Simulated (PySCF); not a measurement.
# Si2GeH11N3

Si2GeH11N3 is a small molecule, neutral, singlet. The structure, one conformer, was relaxed in the gas phase by PBE0-D3(BJ)/def2-SVP. No frequency run checks that it is a minimum.

SMILES: [NH2][GeH]([NH][SiH3])[NH][SiH3]

```csv
atom,x (Å),y (Å),z (Å)
Ge1,-0.782,0.096,-0.079
N2,0.133,0.258,-1.651
Si3,1.315,1.494,-1.976
N4,0.095,-0.829,1.236
Si5,-0.287,-2.372,1.929
N6,-0.785,1.828,0.493
H7,-2.107,-0.649,-0.322
H8,0.056,-0.503,-2.318
H9,0.713,2.846,-2.201
H10,2.026,1.095,-3.231
H11,2.326,1.629,-0.881
H12,0.997,-0.424,1.476
H13,-0.331,-2.321,3.426
H14,0.694,-3.445,1.564
H15,-1.635,-2.765,1.419
H16,-1.296,2.497,-0.075
H17,-0.999,1.970,1.475
```

Shieldings: GIAO PBE0/pcSseg-1. Shifts are against computed references at the same level: H TMS (σ 31.27 ppm), Si TMS (σ 352.0 ppm). Core levels by delta-SCF with SCAN, pcX-2 on the ionised atom and pcseg-1 elsewhere, spin-free X2C (2p3/2 is the spin-free 2p value less a third of a first-order spin-orbit splitting); from the vacuum level, for chosen atoms.

Task: Give the shieldings and core levels atom by atom.

Result: 
```json
{"atoms": "Ge1", "bonded to": "3 N + 1 H", "σ (ppm)": "1304.9", "δ (ppm)": "-", "core level (eV)": "-"}
{"atoms": "N2", "bonded to": "1 Ge + 1 Si + 1 H", "σ (ppm)": "246.3", "δ (ppm)": "-", "core level (eV)": "1s 403.77"}
{"atoms": "Si3", "bonded to": "1 N + 3 H", "σ (ppm)": "409.5", "δ (ppm)": "-57.5", "core level (eV)": "2p3/2 106.69"}
{"atoms": "N4", "bonded to": "1 Ge + 1 Si + 1 H", "σ (ppm)": "242.1", "δ (ppm)": "-", "core level (eV)": "1s 403.86"}
{"atoms": "Si5", "bonded to": "1 N + 3 H", "σ (ppm)": "407.7", "δ (ppm)": "-55.7", "core level (eV)": "2p3/2 106.83"}
{"atoms": "N6", "bonded to": "1 Ge + 2 H", "σ (ppm)": "242.4", "δ (ppm)": "-", "core level (eV)": "1s 404.45"}
{"atoms": "H7", "bonded to": "1 Ge", "σ (ppm)": "25.83", "δ (ppm)": "5.44", "core level (eV)": "-"}
{"atoms": "H8", "bonded to": "1 N", "σ (ppm)": "31.32", "δ (ppm)": "-0.06", "core level (eV)": "-"}
{"atoms": "H9 H10 H11", "bonded to": "1 Si", "σ (ppm)": "26.55", "δ (ppm)": "4.72", "core level (eV)": "-"}
{"atoms": "H12", "bonded to": "1 N", "σ (ppm)": "31.24", "δ (ppm)": "0.03", "core level (eV)": "-"}
{"atoms": "H13 H14 H15", "bonded to": "1 Si", "σ (ppm)": "26.57", "δ (ppm)": "4.70", "core level (eV)": "-"}
{"atoms": "H16", "bonded to": "1 N", "σ (ppm)": "30.96", "δ (ppm)": "0.31", "core level (eV)": "-"}
{"atoms": "H17", "bonded to": "1 N", "σ (ppm)": "31.12", "δ (ppm)": "0.15", "core level (eV)": "-"}
```

Values are those of this one static structure, with the three H of a rotating XH3 group averaged; atoms that internal rotation interchanges would show their mean in an NMR spectrum.

Task: By CAM-B3LYP/def2-SVPD (TDDFT singlets, Tamm-Dancoff triplets, ionisation by delta-SCF), where does absorption start, and what does vertical ionisation take?

Result: The lowest singlet lies at 6.29 eV (f 0.015), the strongest of the first 6 at 6.72 eV (f 0.046), the lowest triplet at 5.96 eV; vertical ionisation takes 9.12 eV.

Shieldings and excitations lack spin-orbit coupling, which matters at and next to atoms heavier than Zn.

The 3 runs behind this took 8.1 min in all, one thread each of Arm Neoverse V2 on a shared host, launched as `OMP_NUM_THREADS=1 python cluster_run.py task.json out`.
